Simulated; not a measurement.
Consider the formal exchange of groups at a B–Sn bond: `[CH3][SnH2][BH][SiH3]` + `C=CCBr` → `[SiH3]BCBr` + `C=[CH][SnH2][CH3]`.

Isolated molecules relaxed with PBE0-D4/def2-TZVP; ΔE leaves out vibrations. CCSD(T)/CBS is the MP2 limit (def2-TZVPP, def2-QZVPP) plus CCSD(T) − MP2 in def2-TZVPP, frozen cores. DFT in def2-TZVPP. B3LYP here is the variant with VWN-RPA as its local correlation; programs differ in this. def2 core potentials past Kr. For Br, Sn outer-core shells are correlated without core-valence functions, which leaves a few kJ/mol of doubt a bond. Scalar relativity is left out up to krypton. One conformer a species, not always the lowest. Close contacts that the SMILES don't draw, and that count in the energies: Br···B 2.29 Å in `[SiH3]BCBr`.

**Question.** Is it downhill or uphill in electronic energy at CCSD(T)/CBS, and by how much? (An estimate is asked.)

**Answer.** The calculation gave: Downhill: ΔE = -9.5 kcal/mol.

**Question.** What do these levels give: PBE-D4, PBE0-D4, B3LYP-D4, PBE0, HF/def2-QZVPP, CCSD/CBS(def2)? (Best estimate.)

**Answer.** The calculation gave: PBE-D4 -9.1, PBE0-D4 -8.7, B3LYP-D4 -7.6, PBE0 -8.3, HF/def2-QZVPP -3.5, CCSD/CBS(def2) -8.2 kcal/mol.

Largest T1 diagnostic among the species: 0.013.

In def2-TZVPP, CCSD(T) changes the Hartree–Fock value by −6.2 kcal/mol (the triples alone add −1.3 kcal/mol) and MP2 changes it by −8.1 kcal/mol. The D4 term adds −0.9 kcal/mol with B3LYP and −0.4 kcal/mol with PBE0; it sums over pairs of atoms, weighted by their polarisabilities, and B3LYP, whose exchange is more repulsive, gets the larger term.

Wall-clock times of runs on species here (9 to 13 atoms): PBE-D4/def2-TZVPP single point (4 runs), 1.4 to 3.2 s each; B3LYP-D4/def2-TZVPP single point (4 runs), 2.3 to 6.5 s each; PBE0-D4/def2-TZVP relaxation (4 runs), 14 s to 3.9 min each; CCSD(T)/def2-TZVPP single point (4 runs), 47 s to 5.3 min each. They ran on 4 threads of various Arm Neoverse and Intel Xeon processors. The hosts were shared, and the program was a development build.
